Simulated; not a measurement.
Species: C3H5O2 (charge 0, doublet). It need not be the lowest isomer of its formula. SMILES: O=C(O)C[CH2]
Structure (B3LYP-D3(BJ)/def2-TZVP minimum search):
```xyz
10

C     -1.9893     0.0258     0.2244
C     -0.7832     0.4205    -0.5369
C      0.5100    -0.0831     0.0591
O      0.6253    -0.7464     1.0544
O      1.5729     0.3108    -0.6822
H     -1.8982    -0.5695     1.1194
H     -2.9657     0.3352    -0.1176
H     -0.8192     0.0699    -1.5779
H     -0.6937     1.5118    -0.6317
H      2.3661    -0.0420    -0.2496
```
Charge 0, spin multiplicity 2.

Property: atomisation energy (electronic, to ground-state atoms), in kJ/mol. Cores are frozen in the correlated levels unless marked. UHF or UKS for open shells. Spin-orbit coupling is left out. Non-relativistic. The coupled-cluster limit lacks core correlation, which all-electron functionals hold. Basis-set limits of correlation are two-point, X^-3; Hartree-Fock from the larger set. The bracket is a focal-point correction in the basis named.

```json
[
 {"level": "SVWN5/def2-TZVPD", "program": "unnamed code", "atomisation energy (kJ/mol)": "4831.9"},
 {"level": "PBE0/def2-TZVPD", "program": "unnamed code", "atomisation energy (kJ/mol)": "4154.3"},
 {"level": "BHLYP-D3(BJ)/def2-TZVPD", "program": "unnamed code + dftd3", "atomisation energy (kJ/mol)": "3970.4"},
 {"level": "CAM-B3LYP-D4/def2-TZVPD", "program": "unnamed code + dftd4", "atomisation energy (kJ/mol)": "4154.8"}
]
```

Predict the RI-MP2/CBS(cc-pVTZ,cc-pVQZ)+[CCSD(T)-MP2]/cc-pVTZ result.

4130.0 kJ/mol, so CAM-B3LYP-D4/def2-TZVPD differs from it by 24.8 kJ/mol.
